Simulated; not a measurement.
CH₈O₂Si, closed shell: at a first-order saddle point.

The input file, in.yaml:

```yaml
crystal:
  periodic: [false, false, false]
  atoms:
    - {symbol: Si, position_ang: [-1.147421, 0.333491, -0.285424]}
    - {symbol: O, position_ang: [-1.211502, -0.862015, 1.181794]}
    - {symbol: H, position_ang: [-0.582151, 1.340258, -1.269206]}
    - {symbol: H, position_ang: [-1.587722, -0.734954, -1.219283]}
    - {symbol: H, position_ang: [-2.212428, 1.184563, 0.327855]}
    - {symbol: H, position_ang: [0.068023, -0.574963, 1.073840]}
    - {symbol: O, position_ang: [0.564052, 0.148393, 0.394581]}
    - {symbol: C, position_ang: [1.729710, -0.045387, -0.383876]}
    - {symbol: H, position_ang: [-1.697784, -0.537748, 1.941866]}
    - {symbol: H, position_ang: [2.603681, 0.236613, 0.204133]}
    - {symbol: H, position_ang: [1.815983, -1.086523, -0.703578]}
    - {symbol: H, position_ang: [1.657660, 0.598372, -1.262703]}
basis:
  gaussian: {orbitals: def2-TZVPP}
hamiltonian: {xc: {name: B3LYP}, dispersion: d4}
```

Command:

```bash
dft run in.yaml --threads 4 --pin off --events-out ev --progress --plain --max-ram 9574MiB
```

What the program printed:

```
Functional definition: B3LYP
  name "B3LYP"
  cite "Stephens, Devlin, Chabalowski & Frisch, J. Phys. Chem. 98, 11623 (1994) doi:10.1021/j100096a001"
  cite "Becke, Phys. Rev. A 38, 3098 (1988) doi:10.1103/PhysRevA.38.3098"
  cite "Lee, Yang & Parr, Phys. Rev. B 37, 785 (1988) doi:10.1103/PhysRevB.37.785"
  cite "Vosko, Wilk & Nusair, Can. J. Phys. 58, 1200 (1980) doi:10.1139/p80-159"
  parameter a0 = 0.2
  parameter ax = 0.72
  parameter ac = 0.81
  exchange = (1 - a0 - ax)*slater_x + ax*b88_x + a0*exact_x
  correlation = (1 - ac)*vwn_rpa_c + ac*lyp_c
1245 factors; their error is unknown
mean field evaluation 1: about -13133.8284 eV, gradient 6.9e1 eV
mean field evaluation 2: about -13122.2916 eV, gradient 1.1e2 eV
mean field evaluation 4: about -13142.0479 eV, gradient 4.9e0 eV
mean field evaluation 8: about -13142.1040 eV, gradient 4.3e-1 eV
mean field -13142.10423549 eV, -482.9634226161 hartree, gradient 7.3e-5 eV, S^2 0.000000; 0 other end points of the search recorded, 0 dependent functions left out
reference -13142.10450531 eV, -482.9634325319 hartree; 22, 22 occupied and 225, 225 virtual orbitals, 1245 factors
Total energy: -13142.42363882 eV, -482.9751604719 hartree
```

The lines “mean field evaluation” count trial sets of orbitals through the whole run, from several starts and some on an approximate energy, so they need not fall steadily or lie above the final value.

Hardware: 4 CPU threads of an Arm Neoverse V2, shared host. Wall time about 1.6 s.
